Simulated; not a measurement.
Consider the substitution at a C–Si bond: `N=C([SiH3])[SiH2]N` + NH₃ → `N=C(N)[SiH3]` + `N[SiH3]`.

Isolated molecules relaxed with PBE0-D4/def2-TZVP; ΔE leaves out vibrations. CCSD(T)/CBS is the MP2 limit (def2-TZVPP, def2-QZVPP) plus CCSD(T) − MP2 in def2-TZVPP, frozen cores. This one scheme is used for every species. DFT in def2-TZVPP. B3LYP here is the variant with VWN-RPA as its local correlation; programs differ in this. One conformer a species, not always the lowest.

```csv
level,ΔE (kJ/mol),difference from CCSD(T)/CBS
PBE-D4,-3.6,-12.5
r2SCAN-D4,-6.1,-15.0
B3LYP-D4,-2.3,-11.2
ωB97M-V,0.8,-8.1
r2SCAN,-7.6,-16.5
PBE0,-8.2,-17.1
SCS-MP2/def2-TZVPP,2.9,-6.0
CCSD/def2-TZVPP,5.4,-3.5
CCSD(T)/def2-TZVPP,7.2,-1.7
HF/CBS(def2),-10.8,-19.7
CCSD(T)/CBS,8.9,0
```

Largest T1 diagnostic among the species: 0.014.

In def2-TZVPP, CCSD(T) changes the Hartree–Fock value by +18.3 kJ/mol (the triples alone add +1.8 kJ/mol) and MP2 changes it by +14.9 kJ/mol. The D4 term adds +7.2 kJ/mol with B3LYP and +4.3 kJ/mol with PBE0; it sums over pairs of atoms, weighted by their polarisabilities, and B3LYP, whose exchange is more repulsive, gets the larger term.

CCSD(T)/CBS has its own doubt, a few kJ/mol and more with outer-core shells, so smaller differences from it don't rank the levels.

Wall-clock times of runs on species here (4 to 13 atoms): B97M-V/def2-TZVPP single point (3 runs), 1.2 to 16 s each; B3LYP-D4/def2-TZVPP single point (4 runs), 0.83 to 9 s each; PBE0-D4/def2-TZVP relaxation (4 runs), 2.4 to 66 s each; CCSD(T)/def2-TZVPP single point (4 runs), 1.6 s to 4.2 min each. They ran on 2 to 4 threads of various AMD EPYC and Arm Neoverse processors. The hosts were shared, and the program was a development build.
